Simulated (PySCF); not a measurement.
Species: C₅H₁₂N₂.
Numbering: `[CH3:1][N:2]([NH2:3])[CH:4]1[CH2:5][CH2:6][CH2:7]1`

Structure used (GFN2-xTB), in Å, numbered top down from 1:
```
atom  x, y, z in Å
C1    -1.9429   -1.0865   -0.0055
N2    -1.1400    0.0776   -0.3193
N3    -1.8856    1.2434   -0.0064
C4     0.1492    0.0439    0.3441
C5     1.1484    1.1243   -0.1100
C6     2.2231    0.0379   -0.2562
C7     1.1279   -1.0332   -0.1529
H8    -2.1330   -1.1867    1.0744
H9    -1.4291   -1.9769   -0.3592
H10   -2.8937   -0.9858   -0.5230
H11   -1.4510    2.0345   -0.4703
H12   -1.8886    1.4277    1.0037
H13    0.0350    0.0249    1.4450
H14    1.3572    1.9260    0.5964
H15    0.8602    1.5491   -1.0695
H16    2.7941    0.0510   -1.1816
H17    2.9122    0.0153    0.5857
H18    1.3175   -1.8636    0.5234
H19    0.8294   -1.4136   -1.1265
```

NICS is the negative of the GIAO shielding at a point without a nucleus: at the ring centre (0) and 1 Å above and below it (1); zz is the component along the ring normal. Level: GIAO PBE0/pcSseg-1 (PySCF, non-relativistic, gas phase) on the GFN2-xTB geometry, one conformer.

Ring bond lengths (Å), with Mayer bond orders in brackets: C4–C5 1.540 (1.01), C5–C6 1.535 (1.05), C6–C7 1.535 (1.05), C7–C4 1.538 (1.01).

Give the NICS values of each ring in ppm.

| ring | type | NICS(0) | NICS(1), two faces | NICS(1)zz, two faces | rms pucker (Å) | centre to ring atoms, mean (Å) |
| --- | --- | --- | --- | --- | --- | --- |
| C4–C5–C6–C7 | 4-membered carbocycle; formal bonds all single | -0.7 | -1.3 / -0.6 | 2.2 / 5.2 | 0.09 | 1.08 |

What can be read from them?

- C4–C5–C6–C7: mean NICS(1)zz 3.7 ppm, deshielded. C4, C5, C6, C7 have four or more neighbours; no verdict on aromaticity is drawn. The two faces differ by 3.0 ppm, so no symmetry operation interchanges them.

At the first NICS(1) probe listed for ring C4–C5–C6–C7, 1 Å off the ring, how large is the induced field along the normal in 1 T applied along it?

NICSzz × B0 = 2.2 ppm × 1 T = 2 μT, along the applied field.

List the ring angles and the Hirshfeld charges of the ring atoms.

- C4–C5–C6–C7: C4 89.0° (+0.007 e), C5 89.2° (-0.081 e), C6 89.3° (-0.070 e), C7 89.3° (-0.076 e); sum 356.8° against 360° for a flat convex ring.

How shielded are the nuclei of the rings and their hydrogens (means over atoms taken as equivalent)?

```
   atoms                   environment  σ isotropic (ppm)
      C4  sp3 carbon bound to nitrogen              120.3
 C5 (×2)     four-membered-ring carbon              159.0
      C6     four-membered-ring carbon              173.5
     H13              methine hydrogen              29.45
H14 (×2)            methylene hydrogen              29.74
H15 (×2)            methylene hydrogen              29.79
     H16            methylene hydrogen              29.95
     H17            methylene hydrogen              29.95
```

The run took 22 s on one thread, x86-64 server, no GPU, on a shared host. This is the whole shielding run at PBE0/pcSseg-1, SCF included.
